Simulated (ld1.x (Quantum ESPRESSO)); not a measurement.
**Plane-wave convergence, PAW potential for hydrogen (H)**

ld1.x (Quantum ESPRESSO) 7.5 input, shortened:

```
&input
   title='H', zed=1., rel=1, dft='PZ', iswitch=3,
   config='1s1 2p-2'
 /
 &inputp
   pseudotype=3, lpaw=.true., tm=.true., lloc=-2, rcloc=0.65,
   nlcc=.false.,
   which_augfun='BESSEL', rmatch_augfun=0.60
 /
3
1S  1  0   1.00   0.00  0.70  0.75  0.0
1S  1  0   0.00   0.95  0.70  0.75  0.0
2P  2  1  -2.00   0.25  0.65  0.80  0.0
 &test
   configts(1)='1s1'
 /
```

The pseudo-atom Hamiltonian at the reference potential is diagonalised in spherical Bessel functions j_l(qr) that vanish at 20 bohr, with q² up to the cutoff. All-electron valence levels (Ry): 1s -0.4673.

**Question.** How do the lowest levels (Ry) of each channel move with the cutoff, and are there ghosts?

**Answer.**

| cutoff (Ry) | s #1 | s #2 | p #1 | p #2 | d #1 | f #1 | Σ f·Δε (mRy) |
| --- | --- | --- | --- | --- | --- | --- | --- |
| 8 | -0.4138 | 0.0150 | 0.0306 | 0.1008 | 0.0775 | 0.1194 | 53.5 |
| 10 | -0.4259 | 0.0144 | 0.0306 | 0.1007 | 0.0775 | 0.1194 | 41.4 |
| 15 | -0.4427 | 0.0135 | 0.0305 | 0.1007 | 0.0775 | 0.1194 | 24.6 |
| 18 | -0.4508 | 0.0131 | 0.0305 | 0.1007 | 0.0775 | 0.1194 | 16.5 |
| 21 | -0.4548 | 0.0129 | 0.0305 | 0.1007 | 0.0775 | 0.1194 | 12.6 |
| 30 | -0.4612 | 0.0126 | 0.0305 | 0.1007 | 0.0775 | 0.1194 | 6.1 |
| 35 | -0.4635 | 0.0125 | 0.0305 | 0.1007 | 0.0775 | 0.1194 | 3.9 |
| 40 | -0.4650 | 0.0124 | 0.0305 | 0.1007 | 0.0775 | 0.1194 | 2.4 |
| 45 | -0.4657 | 0.0124 | 0.0305 | 0.1007 | 0.0775 | 0.1194 | 1.7 |
| 55 | -0.4667 | 0.0124 | 0.0305 | 0.1007 | 0.0775 | 0.1194 | 0.7 |
| 60 | -0.4669 | 0.0123 | 0.0305 | 0.1007 | 0.0775 | 0.1194 | 0.4 |
| 400 | -0.4673 | 0.0123 | 0.0305 | 0.1007 | 0.0775 | 0.1194 | 0.0 |

Result: no extra level below or beside the all-electron valence levels (s, p, d, f tested); 10 mRy is reached at 25 Ry and 1 mRy at 50 Ry.

The run behind this took 0.35 s of wall time on one thread (processor not recorded).
